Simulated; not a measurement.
A made-up structure of CH$_{2}$B$_{2}$O, closed shell:

```xyz
6
angstrom
O -0.0613 -1.3147 0.7644
B -0.0086 -0.2327 -0.3221
B 0.0326 0.5909 -1.3659
C -0.0090 -0.0632 1.2917
H 0.0154 0.0844 -2.3983
H 0.0282 0.8518 1.8599
```

It is relaxed with PBE-D4/def2-SVP and then PBE0-D4/def2-TZVP. Atoms count as bonded within 1.22 times the sum of their covalent radii (H–H: 0.88 Å). The end point is not checked to be a true minimum.

Question: Does its bonding change? (Judge from chemistry; the calculation decides.)

Answer: The calculation gives: No: no bond forms or breaks.

Where it ends: The first stage lowers the energy by 4.22 eV in 11 steps. It ends as CH₂B₂O ([BH][B]1[CH][O]1):
| atom | x (Å) | y (Å) | z (Å) |
| --- | --- | --- | --- |
| O1 | -0.0565 | -1.1753 | 1.0344 |
| B2 | -0.0010 | -0.0443 | -0.1720 |
| B3 | 0.0148 | 0.1519 | -1.6779 |
| C4 | -0.0023 | 0.0868 | 1.2502 |
| H5 | 0.0289 | 0.3459 | -2.8383 |
| H6 | 0.0132 | 0.5514 | 2.2333 |

Labels in which every atom is bracketed show which atoms are joined, not bond orders.

For scale, one of the runs: PBE0-D4/def2-TZVP relaxation, 136 basis functions, launched by `dft run in.yaml --threads 2 --pin off --events-out ev --progress --plain --max-ram 4352MiB`. Hardware: 2 CPU threads of an Arm Neoverse V1, shared host. Wall time about 15 s.
